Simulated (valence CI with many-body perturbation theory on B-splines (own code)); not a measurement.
Energy levels of Rg⁷⁹⁺

Method: configuration interaction combined with many-body perturbation theory (CI+MBPT): four valence electrons over a frozen Dirac-Fock core [Ar] 3d10, radial functions for each j: 11 s, 11 p, 10 d, 8 f, 5 g, 2 h, with the one-electron correlation potential Σ1 (screened to all orders), the two-electron term Σ2, the three-electron term Σ3, Breit, model QED; selected single and double excitations, second order for the rest, scaled by the run's own slope (own B-spline code, finite nucleus).

The last digits are not significant, and no measured levels were compared; by estimate large intervals hold to a few tenths of a per cent, small ones and those within an open d or f shell to about a per cent. Among the levels kept, up to 620 cm⁻¹ of a level comes from second order outside the variational space, and about a tenth of that is noise between levels of different J, which matters for small intervals. The start configuration was taken from a lighter ion of the sequence.

Levels 136 to 176 of 176, with energies above the lowest level, (4s^2 4p1/2^2) J=0. "Leading %" is the weight of the configuration and term that name the level; weights of strongly mixed levels are sums over their largest components and can fall short, so below about 35 % the name and the second component can differ from the true leading terms, or belong to a minority configuration. In the jj column 3d3/2^4 stands for four electrons in 3d with j = 3/2. Lifetimes count E1, E2, E3, M1 and M2 decay at the calculated energies, and are blank where another channel may lead or the interval is too uncertain; long ones can be off by a factor of two.

| No. | Configuration | Term | J | E (eV) | Leading % | g | Lifetime | Second component | Leading jj |
| --- | --- | --- | --- | --- | --- | --- | --- | --- | --- |
| 136 | 4s4p²4f | ¹F° | 3 | 2829.4 | 10 | 1.034 | 36.4 fs | 9 % 4s4p4d² ³G° | 4s 4p1/2 4p3/2 4f5/2 (46 %) |
| 137 | 4p²4d² | ³P | 0 | 2831.0 | 59 |  | 1.79 ps | 24 % 4p²4d² ⁵D | 4p1/2^2 4d3/2^2 (99 %) |
| 138 | 4s4p²4f | ³H° | 6 | 2834.2 | 64 | 1.211 | 1.32 ps | 35 % 4s4p²4f ⁵G° | 4s 4p1/2 4p3/2 4f7/2 (99 %) |
| 139 | 4s4p²4f | ³F° | 2 | 2836.5 | 35 | 1.013 | 410 fs | 25 % 4s4p²4f ³D° | 4s 4p1/2 4p3/2 4f7/2 (93 %) |
| 140 | 4s4p²4f | ³F° | 4 | 2838.6 | 58 | 1.183 | 526 fs | 14 % 4s4p²4f ¹G° | 4s 4p1/2 4p3/2 4f7/2 (95 %) |
| 141 | 4s4p²4f | ³G° | 5 | 2839.0 | 62 | 1.178 | 960 fs | 15 % 4s4p²4f ¹H° | 4s 4p1/2 4p3/2 4f7/2 (92 %) |
| 142 | 4s4p²4f | ¹F° | 3 | 2843.3 | 34 | 1.089 | 391 fs | 20 % 4s4p²4f ³D° | 4s 4p1/2 4p3/2 4f7/2 (96 %) |
| 143 | 4s4p²4f | ¹D° | 2 | 2850.6 | 41 | 0.957 | 292 fs | 21 % 4s4p²4f ³F° | 4s 4p1/2 4p3/2 4f7/2 (94 %) |
| 144 | 4s4p²4f | ¹P° | 1 | 2856.0 | 42 | 0.883 | 786 fs | 37 % 4s4p²4f ³D° | 4s 4p1/2 4p3/2 4f7/2 (94 %) |
| 145 | 4s4p²4f | ¹G° | 4 | 2858.1 | 35 | 1.078 | 56.5 fs | 20 % 4s4p²4f ³G° | 4s 4p1/2 4p3/2 4f7/2 (91 %) |
| 146 | 4s4p²4f | ³G° | 5 | 2858.3 | 40 | 1.086 | 52.3 fs | 28 % 4s4p²4f ¹H° | 4s 4p1/2 4p3/2 4f7/2 (95 %) |
| 147 | 4s4p²4f | ³D° | 3 | 2858.9 | 47 | 1.134 | 46.4 fs | 13 % 4s4p²4f ³G° | 4s 4p1/2 4p3/2 4f7/2 (90 %) |
| 148 | 4s4p²4f | ³G° | 4 | 2860.5 | 32 | 1.149 | 33.2 fs | 22 % 4s4p²4f ³F° | 4s 4p1/2 4p3/2 4f7/2 (98 %) |
| 149 | 4s4p²4f | ³P° | 2 | 2862.7 | 39 | 1.222 | 53.8 fs | 28 % 4s4p²4f ³D° | 4s 4p1/2 4p3/2 4f7/2 (94 %) |
| 150 | 4s4p²4f | ³F° | 3 | 2867.4 | 38 | 1.097 | 36.0 fs | 22 % 4s4p²4f ¹F° | 4s 4p1/2 4p3/2 4f7/2 (96 %) |
| 151 | 4s²4d4f | ³H° | 4 | 2881.7 | 78 | 0.828 | 25.7 fs | 14 % 4s²4d4f ¹G° | 4s^2 4d3/2 4f5/2 (94 %) |
| 152 | 4s²4d4f | ³F° | 2 | 2889.4 | 54 | 0.826 | 23.3 fs | 30 % 4s²4d4f ¹D° | 4s^2 4d3/2 4f5/2 (93 %) |
| 153 | 4s²4p5s | ³P° | 0 | 2891.4 | 100 |  | 11.8 fs |  | 4s^2 4p1/2 5s (100 %) |
| 154 | 4s²4p5s | ³P° | 1 | 2893.4 | 67 | 1.318 | 10.1 fs | 33 % 4s²4p5s ¹P° | 4s^2 4p1/2 5s (100 %) |
| 155 | 4s²4d4f | ³G° | 3 | 2900.3 | 68 | 0.821 | 24.6 fs | 21 % 4s²4d4f ¹F° | 4s^2 4d3/2 4f5/2 (94 %) |
| 156 | 4s²4d4f | ³D° | 1 | 2911.5 | 42 | 0.871 | 23.9 fs | 33 % 4s²4d4f ¹P° | 4s^2 4d3/2 4f5/2 (95 %) |
| 157 | 4s4p³ | ³P° | 2 | 2924.4 | 50 | 1.469 | 42.4 fs | 20 % 4s4p³ ⁵S° | 4s 4p3/2^3 (99 %) |
| 158 | 4s4p4d² | ⁵D° | 4 | 2930.0 | 33 | 1.291 | 198 fs | 18 % 4s4p4d² ⁵F° | 4s 4p1/2 4d5/2^2 (95 %) |
| 159 | 4s4p4d² | ³D° | 2 | 2938.2 | 26 | 1.345 | 221 fs | 18 % 4s4p4d² ³P° | 4s 4p1/2 4d5/2^2 (97 %) |
| 160 | 4s4p4d² | ³G° | 5 | 2942.7 | 40 | 1.201 | 238 fs | 20 % 4s4p4d² ⁵G° | 4s 4p1/2 4d5/2^2 (95 %) |
| 161 | 4s²4d4f | ³G° | 4 | 2942.9 | 36 | 1.063 | 24.9 fs | 27 % 4s²4d4f ¹G° | 4s^2 4d3/2 4f7/2 (92 %) |
| 162 | 4s²4d4f | ³F° | 3 | 2948.1 | 45 | 1.138 | 25.6 fs | 32 % 4s²4d4f ³D° | 4s^2 4d3/2 4f7/2 (92 %) |
| 163 | 4s²4d4f | ³H° | 5 | 2950.1 | 61 | 1.033 | 28.0 fs | 24 % 4s²4d4f ¹H° | 4s^2 4d3/2 4f7/2 (92 %) |
| 164 | 4s4p4d² | ³D° | 3 | 2951.3 | 29 | 1.216 | 204 fs | 23 % 4s4p4d² ³F° | 4s 4p1/2 4d5/2^2 (96 %) |
| 165 | 4s4p³ | ¹P° | 1 | 2951.3 | 34 | 1.164 | 18.1 fs | 26 % 4s4p³ ³D° | 4s 4p3/2^3 (99 %) |
| 166 | 4s²4d4f | ³P° | 2 | 2955.1 | 47 | 1.267 | 26.2 fs | 27 % 4s²4d4f ³D° | 4s^2 4d3/2 4f7/2 (87 %) |
| 167 | 4s4p4d² | ³P° | 0 | 2955.8 | 75 |  | 228 fs | 19 % 4s4p4d² ⁵D° | 4s 4p1/2 4d5/2^2 (98 %) |
| 168 | 4s4p4d² | ³G° | 4 | 2958.6 | 28 | 1.061 | 193 fs | 18 % 4s4p4d² ¹G° | 4s 4p1/2 4d5/2^2 (95 %) |
| 169 | 4s4p4d² | ³F° | 2 | 2960.2 | 23 | 1.077 | 121 fs | 22 % 4s4p4d² ¹D° | 4s 4p1/2 4d5/2^2 (90 %) |
| 170 | 4s4p4d² | ³D° | 3 | 2961.5 | 35 | 1.145 | 124 fs | 16 % 4s4p4d² ³F° | 4s 4p1/2 4d5/2^2 (92 %) |
| 171 | 4s4p4d² | ³D° | 1 | 2961.5 | 29 | 1.159 | 186 fs | 16 % 4s4p4d² ³P° | 4s 4p1/2 4d5/2^2 (97 %) |
| 172 | 4s4p4d² | ³P° | 1 | 2970.8 | 47 | 1.290 | 206 fs | 19 % 4s4p4d² ¹P° | 4s 4p1/2 4d5/2^2 (97 %) |
| 173 | 4p²4d² | ³F | 3 | 2984.0 | 29 | 1.061 | 289 fs | 17 % 4p²4d² ⁵G | 4p1/2^2 4d3/2 4d5/2 (87 %) |
| 174 | 4p²4d² | ¹G | 4 | 2985.1 | 18 | 1.025 | 262 fs | 15 % 4p²4d² ³H | 4p1/2^2 4d3/2 4d5/2 (69 %) |
| 175 | 4p²4d² | ³P | 2 | 2990.6 | 14 | 1.110 | 329 fs | 8 % 4p²4d² ¹D | 4p1/2^2 4d3/2 4d5/2 (85 %) |
| 176 | 4s²4p5p | ³D | 1 | 2993.9 | 74 | 0.651 | 22.5 fs | 22 % 4s²4p5p ¹P | 4s^2 4p1/2 5p1/2 (100 %) |

Where two levels of one J and parity lie close, their mixing, g and order are uncertain.

Run time: the calculation behind this took 2.2 min of wall time on one thread of AMD EPYC 7R43 (Zen 3). The host was shared with other jobs.
